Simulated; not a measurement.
Species: Ta+. Configuration: [Xe] 4f14 5d3 6s1 (the NIST ground configuration). Method: scalar-relativistic Kohn-Sham, AM05, spin-polarised, spherical densities, finite nucleus; open shells are filled with parallel spins first (spin-orbit coupling, left out, can overturn this in heavy ions); Fermi nuclear charge, rms radius 5.3507 fm; computed with a radial shooting solver on a logarithmic mesh with Libxc functionals.

Unscreened Slater integrals over Kohn-Sham orbitals (cm^-1). They are taken over the spin-up orbitals.

integral,value
"F0(5d,5d)",95500
"F2(5d,5d)",48245
"F4(5d,5d)",31308
"F0(5d,6s)",74972
"G2(5d,6s)",23886
"F0(5d,4f)",125750
"F2(5d,4f)",26815
"F4(5d,4f)",12346
"G1(5d,4f)",10937
"G3(5d,4f)",9065.3
"G5(5d,4f)",6946.7
"F0(5d,5p)",114280
"F2(5d,5p)",52378
"G1(5d,5p)",60186
"G3(5d,5p)",36739
"F0(6s,6s)",65948
"F0(6s,4f)",86273
"G3(6s,4f)",2735.7
"F0(6s,5p)",81625
"G1(6s,5p)",6651.4
"F0(4f,4f)",317350
"F2(4f,4f)",151560
"F4(4f,4f)",95242
"F6(4f,4f)",68564
"F0(4f,5p)",185960
"F2(4f,5p)",59716
"G2(4f,5p)",27833
"G4(4f,5p)",22022
"F0(5p,5p)",152190
"F2(5p,5p)",81705

Derived for the open shells (J is the average intra-shell exchange parameter used in DFT+U). 5d: Racah B = F2/49 - 5 F4/441 = 629.6 cm^-1, C = 35 F4/441 = 2485 cm^-1, C/B = 3.95, F4/F2 = 0.649, J = (F2 + F4)/14 = 5682 cm^-1.

Timing: the run behind this took 0.31 s of wall time on one thread (processor not recorded).
